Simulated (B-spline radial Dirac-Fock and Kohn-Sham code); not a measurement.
Method: relaxed Dirac-Fock hole states (ΔSCF) with Breit and QED corrections and a finite nucleus. Computed with a radial finite-basis atomic code. Free atoms and ions in their tabulated ground configurations, energies from the vacuum level.

Question: Order these levels by binding energy, lowest first.
A. Mg 1s
B. Sm³⁺ 3d5/2
C. La²⁺ 3d5/2
D. Fe⁵⁺ 2p1/2
E. At⁷⁺ 4p1/2
F. Rb⁷⁺ 2p3/2

Answer: D (831.5 eV), C (860.1 eV), E (1002.7 eV), B (1120.1 eV), A (1310.8 eV), F (1929.6 eV).
